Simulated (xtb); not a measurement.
xtb input (GFN2-xTB):

```bash
xtb mol.xyz --gfn 2 --sp --chrg 1 --uhf 0
```
mol.xyz:
```
3

La     0.09312442    -0.49573003    -0.61889396
Br    -0.25941605     2.21777587    -0.97675781
Br     0.10775627    -1.41044410     1.98467084
```

Output:

```
           -------------------------------------------------
          |                Calculation Setup                |
           -------------------------------------------------

           -------------------------------------------------
          |                 G F N 2 - x T B                 |
           -------------------------------------------------

        Reference                      10.1021/acs.jctc.8b01176
      * Hamiltonian:
        H0-scaling (s, p, d)           1.850000    2.230000    2.230000
        zeta-weighting                 0.500000
      * Dispersion:
        s8                             2.700000
        a1                             0.520000
        a2                             5.000000
        s9                             5.000000
      * Repulsion:
        kExp                           1.500000    1.000000
        rExp                           1.000000
      * Coulomb:
        alpha                          2.000000
        third order                    shell-resolved
        anisotropic                    true
        a3                             3.000000
        a5                             4.000000
        cn-shift                       1.200000
        cn-exp                         4.000000
        max-rad                        5.000000

          ...................................................
          :                      SETUP                      :
          :.................................................:
          :  # basis functions                  30          :
          :  # atomic orbitals                  27          :
          :  # shells                            9          :
          :  # electrons                        16          :
          :  max. iterations                   250          :
          :  Hamiltonian                  GFN2-xTB          :
          :  restarted?                      false          :
          :  GBSA solvation                  false          :
          :  PC potential                    false          :
          :  electronic temp.          300.0000000     K    :
          :  accuracy                    1.0000000          :
          :  -> integral cutoff          0.2500000E+02      :
          :  -> integral neglect         0.1000000E-07      :
          :  -> SCF convergence          0.1000000E-05 Eh   :
          :  -> wf. convergence          0.1000000E-03 e    :
          :  Broyden damping             0.4000000          :
          :  net charge                          1          :
          :  unpaired electrons                  0          :
          ...................................................

 iter      E             dE          RMSdq      gap      omega  full diag
   1     11.2990034  0.112990E+02  0.884E+01    3.77       0.0  T
   2     -7.1785231 -0.184775E+02  0.517E+01   19.05       1.0  T
   3     -7.6467053 -0.468182E+00  0.277E+01   14.62       1.0  T
   4     -7.8966068 -0.249902E+00  0.234E+01   11.10       1.0  T
   5     -7.8293541  0.672527E-01  0.280E+01   12.49       1.0  T
   6     -3.8274460  0.400191E+01  0.385E+01    0.05       1.0  T
   7     -4.1849542 -0.357508E+00  0.374E+01    0.04       1.0  T
   8     -8.9958204 -0.481087E+01  0.121E+01    1.66       1.0  T
   9     -9.0043175 -0.849714E-02  0.119E+01    1.54       1.0  T
  10     -8.7794975  0.224820E+00  0.143E+01    3.53       1.0  T
  11     -8.9108744 -0.131377E+00  0.915E+00    2.65       1.0  T
  12     -8.8619894  0.488850E-01  0.951E+00    3.09       1.0  T
  13     -8.8562342  0.575515E-02  0.914E+00    3.22       1.0  T
  14     -8.8117627  0.444716E-01  0.991E+00    3.72       1.0  T
  15     -8.9433954 -0.131633E+00  0.585E+00    2.71       1.0  T
  16     -8.9883249 -0.449295E-01  0.436E+00    2.28       1.0  T
  17     -9.0062654 -0.179405E-01  0.352E+00    2.02       1.0  T
  18     -9.0172666 -0.110012E-01  0.291E+00    1.82       1.0  T
  19     -9.0362301 -0.189635E-01  0.214E+00    1.25       1.0  T
  20     -9.0358703  0.359804E-03  0.227E+00    1.26       1.0  T
  21     -9.0322658  0.360455E-02  0.229E+00    1.41       1.0  T
  22     -9.0313139  0.951897E-03  0.220E+00    1.45       1.0  T
  23     -9.0334268 -0.211292E-02  0.199E+00    1.38       1.0  T
  24     -9.0319841  0.144267E-02  0.202E+00    1.43       1.0  T
  25     -9.0313908  0.593262E-03  0.194E+00    1.45       1.0  T
  26     -9.0312342  0.156686E-03  0.186E+00    1.45       1.0  T
  27     -9.0319333 -0.699090E-03  0.176E+00    1.43       1.0  T
  28     -9.0327105 -0.777230E-03  0.170E+00    1.40       1.0  T
  29     -9.0331511 -0.440592E-03  0.167E+00    1.38       1.0  T
  30     -9.0333050 -0.153952E-03  0.166E+00    1.38       1.0  T
  31     -9.0336256 -0.320560E-03  0.161E+00    1.37       1.0  T
  32     -9.0358954 -0.226982E-02  0.108E+00    1.29       1.0  T
  33     -9.0373600 -0.146454E-02  0.523E-01    1.21       1.0  T
  34     -9.0377586 -0.398621E-03  0.212E-01    1.16       1.0  T
  35     -9.0378293 -0.707641E-04  0.798E-02    1.14       1.0  T
  36     -9.0378396 -0.102891E-04  0.302E-02    1.13       1.9  T
  37     -9.0378413 -0.162534E-05  0.674E-03    1.13       8.6  T
  38     -9.0378413 -0.812100E-07  0.542E-04    1.13     106.6  T
  39     -9.0378413 -0.222213E-09  0.684E-05    1.13     844.3  T

   *** convergence criteria satisfied after 39 iterations ***

         #    Occupation            Energy/Eh            Energy/eV
      -------------------------------------------------------------
         1        2.0000           -1.0736888             -29.2166
         2        2.0000           -1.0582092             -28.7953
         3        2.0000           -0.7684835             -20.9115
         4        2.0000           -0.6456357             -17.5686
         5        2.0000           -0.6366668             -17.3246
         6        2.0000           -0.6305711             -17.1587
         7        2.0000           -0.6222663             -16.9327
         8        2.0000           -0.6206307             -16.8882 (HOMO)
         9                         -0.5792508             -15.7622 (LUMO)
        10                         -0.5739996             -15.6193
        11                         -0.5720139             -15.5653
        12                         -0.5650766             -15.3765
        13                         -0.5648265             -15.3697
       ...                                ...                  ...
        27                          0.7468288              20.3222
      -------------------------------------------------------------
                  HL-Gap            0.0413799 Eh            1.1260 eV
             Fermi-level           -0.5998649 Eh          -16.3232 eV

 SCC (total)                   0 d,  0 h,  0 min,  0.005 sec
 SCC setup                      ...        0 min,  0.000 sec (  1.180%)
 Dispersion                     ...        0 min,  0.000 sec (  0.282%)
 classical contributions        ...        0 min,  0.000 sec (  0.160%)
 integral evaluation            ...        0 min,  0.001 sec ( 11.870%)
 iterations                     ...        0 min,  0.004 sec ( 72.205%)
 molecular gradient             ...        0 min,  0.001 sec ( 13.443%)
 printout                       ...        0 min,  0.000 sec (  0.742%)

         :::::::::::::::::::::::::::::::::::::::::::::::::::::
         ::                     SUMMARY                     ::
         :::::::::::::::::::::::::::::::::::::::::::::::::::::
         :: total energy              -9.032217732573 Eh    ::
         :: gradient norm              0.004286425888 Eh/a0 ::
         :: HOMO-LUMO gap              1.126003627761 eV    ::
         ::.................................................::
         :: SCC energy                -9.037841330734 Eh    ::
         :: -> isotropic ES            0.091410392852 Eh    ::
         :: -> anisotropic ES          0.006648187462 Eh    ::
         :: -> anisotropic XC         -0.026825516809 Eh    ::
         :: -> dispersion             -0.002816919854 Eh    ::
         :: repulsion energy           0.005623598161 Eh    ::
         :: add. restraining           0.000000000000 Eh    ::
         :: total charge               1.000000000119 e     ::
         :::::::::::::::::::::::::::::::::::::::::::::::::::::

           -------------------------------------------------
          |                Property Printout                |
           -------------------------------------------------

    * Orbital Energies and Occupations

         #    Occupation            Energy/Eh            Energy/eV
      -------------------------------------------------------------
         1        2.0000           -1.0736888             -29.2166
         2        2.0000           -1.0582092             -28.7953
         3        2.0000           -0.7684835             -20.9115
         4        2.0000           -0.6456357             -17.5686
         5        2.0000           -0.6366668             -17.3246
         6        2.0000           -0.6305711             -17.1587
         7        2.0000           -0.6222663             -16.9327
         8        2.0000           -0.6206307             -16.8882 (HOMO)
         9                         -0.5792508             -15.7622 (LUMO)
        10                         -0.5739996             -15.6193
        11                         -0.5720139             -15.5653
        12                         -0.5650766             -15.3765
        13                         -0.5648265             -15.3697
        14                         -0.5220321             -14.2052
        15                         -0.1986047              -5.4043
        16                         -0.1731996              -4.7130
        17                         -0.1685992              -4.5878
        18                         -0.1634278              -4.4471
        19                         -0.1588940              -4.3237
       ...                                ...                  ...
        27                          0.7468288              20.3222
      -------------------------------------------------------------
                  HL-Gap            0.0413799 Eh            1.1260 eV
             Fermi-level           -0.5998649 Eh          -16.3232 eV

     #   Z          covCN         q      C6AA      α(0)
     1  57 La       1.458     0.751  1825.599   162.562
     2  35 Br       0.729     0.124   180.838    21.679
     3  35 Br       0.729     0.124   180.838    21.679

 Mol. C6AA /au·bohr⁶  :       4519.729714
 Mol. C8AA /au·bohr⁸  :     778535.932392
 Mol. α(0) /au        :        205.920180

Wiberg/Mayer (AO) data.
largest (>0.10) Wiberg bond orders for each atom

 ---------------------------------------------------------------------------
     #   Z sym  total        # sym  WBO       # sym  WBO       # sym  WBO
 ---------------------------------------------------------------------------
     1  57 La   2.429 --     3 Br   1.214     2 Br   1.214
     2  35 Br   1.606 --     1 La   1.214     3 Br   0.392
     3  35 Br   1.606 --     1 La   1.214     2 Br   0.392
 ---------------------------------------------------------------------------

Topologies differ in total number of bonds
Writing topology from bond orders to xtbtopo.mol

molecular dipole:
                 x           y           z       tot (Debye)
 q only:        0.097      -0.514      -0.642
   full:        0.272      -1.450      -1.810       5.936
molecular quadrupole (traceless):
                xx          xy          yy          xz          yz          zz
 q only:       -3.406      -0.670       2.098       0.079      -2.074       1.308
  q+dip:        0.602       0.069      -1.131      -0.528       3.915       0.529
   full:        5.191       0.963      -4.092      -0.726       7.338      -1.099

           -------------------------------------------------
Note: The following floating-point exceptions are signalling: IEEE_DENORMAL
normal termination of xtb
          | TOTAL ENERGY               -9.032217732573 Eh   |
          | GRADIENT NORM               0.004286425888 Eh/α |
          | HOMO-LUMO GAP               1.126003627761 eV   |
           -------------------------------------------------

------------------------------------------------------------------------
------------------------------------------------------------------------
 total:
 SCF:
```

This state (charge 1, singlet) is run at the relaxed geometry of the species with charge 0 and multiplicity 2.
